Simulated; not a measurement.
Hs16+, 92 electrons, occupied as [Rn] 5f6.

Method: scalar-relativistic Kohn-Sham, PBE, spin-unpolarised, spherical densities, point nucleus; computed with a radial shooting solver on a logarithmic mesh with Libxc functionals.

Energy parts (hartree):
total: -42537.0652
kinetic: 55392.7857
electron-nucleus: -111408.5163
Hartree: 14101.0014
exchange-correlation: -622.3360

Orbitals (lengths in bohr, moments of r in powers of bohr):
\begin{tabular}{lrrrrrr}
orbital & occ. & eigenvalue (hartree) & <r> & <r^4> & <1/r> & <r^2> \\ \hline
1s & 2 & -6450.046 & 0.01044 & 7.695e-08 & 173.9 & 0.0001580 \\
2s & 2 & -1300.458 & 0.04387 & 9.622e-06 & 40.92 & 0.002312 \\
2p & 6 & -998.8396 & 0.04359 & 0.00001108 & 29.84 & 0.002341 \\
3s & 2 & -354.3716 & 0.1142 & 0.0003416 & 14.66 & 0.01500 \\
3p & 6 & -273.5904 & 0.1231 & 0.0004872 & 11.65 & 0.01764 \\
3d & 10 & -221.9208 & 0.1133 & 0.0003888 & 10.55 & 0.01498 \\
4s & 2 & -108.2626 & 0.2439 & 0.006422 & 6.410 & 0.06716 \\
4p & 6 & -82.10329 & 0.2716 & 0.01013 & 5.276 & 0.08375 \\
4d & 10 & -62.40424 & 0.2802 & 0.01228 & 4.736 & 0.09017 \\
4f & 14 & -43.60744 & 0.2669 & 0.01138 & 4.389 & 0.08218 \\
5s & 2 & -36.25595 & 0.4815 & 0.09249 & 3.040 & 0.2590 \\
5p & 6 & -27.49454 & 0.5499 & 0.1597 & 2.529 & 0.3386 \\
5d & 10 & -20.23802 & 0.6124 & 0.2562 & 2.191 & 0.4231 \\
5f & 6 & -13.36986 & 0.6986 & 0.4736 & 1.840 & 0.5578 \\
6s & 2 & -14.78634 & 0.9181 & 1.175 & 1.507 & 0.9340 \\
6p & 6 & -11.87860 & 1.063 & 2.110 & 1.263 & 1.252 \\
\end{tabular}

The highest occupied level is 6p at -323.23 eV. Summed over all electrons, <r^2> = 22.50 bohr^2, which gives a Langevin (diamagnetic) susceptibility term of -17.8 x 10^-6 cm^3/mol. The density falls to 0.001 e/bohr^3 at r = 2.20 bohr. For comparison, the ionisation energy in NIST's Atomic Spectra Database is 371 eV (theoretical). In exact Kohn-Sham theory the highest level is minus the ionisation energy, but local and semilocal functionals leave it too shallow, through self-interaction and a potential that decays too fast; potentials with the right tail come closer.

Beside tabulated values, note that spin-unpolarised runs miss the spin-polarisation part of the exchange energy of open shells, and scalar-relativistic runs lack spin-orbit coupling.

The calculation behind this took 0.21 s of wall time on one thread (processor not recorded).
